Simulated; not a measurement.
Reactions of AlBCl₂H₂O (`B[O][Al]([Cl])[Cl]`).

Gas-phase electronic energies from the program, PBE0-D4/def2-TZVP geometries. CBS: MP2 limit from def2 TZ/QZ plus the TZ coupled-cluster correction, frozen cores. This one scheme is used for every species. DFT in def2-TZVPP. For Se outer-core shells are correlated without core-valence functions, which leaves a few kJ/mol of doubt a bond. Scalar relativity is left out up to krypton. One conformer a species, not always the lowest.

```csv
reaction,PBE-D4 (kJ/mol),ωB97X-V (kJ/mol),CCSD(T)/CBS(def2) (kJ/mol)
`B[O][Al]([Cl])[Cl]` + `C[O][AlH][CH2]F` → `[BH2][Al]([CH2]F)[O]C` + `[OH][Al]([Cl])[Cl]`,161,168,167
`B[O][Al]([Cl])[Cl]` + CH₃OH → `C[O][Al]([Cl])[Cl]` + `BO`,-9,-6,-4
`B[O][Al]([Cl])[Cl]` + `CCOCN` → `CC[O][Al]([Cl])[Cl]` + `BOCN`,-3,2,3
`B[O][Al]([Cl])[Cl]` + `O[SiH](O)[SiH3]` → `BO[SiH](O)[SiH3]` + `[OH][Al]([Cl])[Cl]`,-1,-1,-2
`B[O][Al]([Cl])[Cl]` + `CC(N)=O` → `BNC(C)=O` + `[OH][Al]([Cl])[Cl]`,18,21,17
`B[O][Al]([Cl])[Cl]` + H₂Se → `[Cl][Al]([Cl])[SeH]` + `BO`,-4,10,6
`B[O][Al]([Cl])[Cl]` + `C[SiH2]C#N` → `N#[C][Al]([Cl])[Cl]` + `BO[SiH2]C`,28,26,26
`B[O][Al]([Cl])[Cl]` + `BNCC` → `BN(B)CC` + `[OH][Al]([Cl])[Cl]`,39,39,35
`B[O][Al]([Cl])[Cl]` + orthosilicic acid → `BO[Si](O)(O)O` + `[OH][Al]([Cl])[Cl]`,5,7,7
`B[O][Al]([Cl])[Cl]` + `OCCO` → `BOCCO` + `[OH][Al]([Cl])[Cl]`,-6,-3,-5
```

Largest T1 diagnostic: 0.015, for `BNC(C)=O`.

Wall-clock times of runs on species here (3 to 14 atoms): PBE-D4/def2-TZVPP single point (25 runs), 0.75 to 4.8 s each on 2 to 4 threads; PBE0-D4/def2-TZVP vibrational analysis (18 runs), 4.5 s to 4.1 min each on 2 to 4 threads, plus one NVIDIA H100 GPU for one of the runs. They ran on various AMD EPYC, Arm Neoverse and Intel Xeon processors (where recorded). Some hosts and some GPUs were shared with other jobs. The program was a development build.
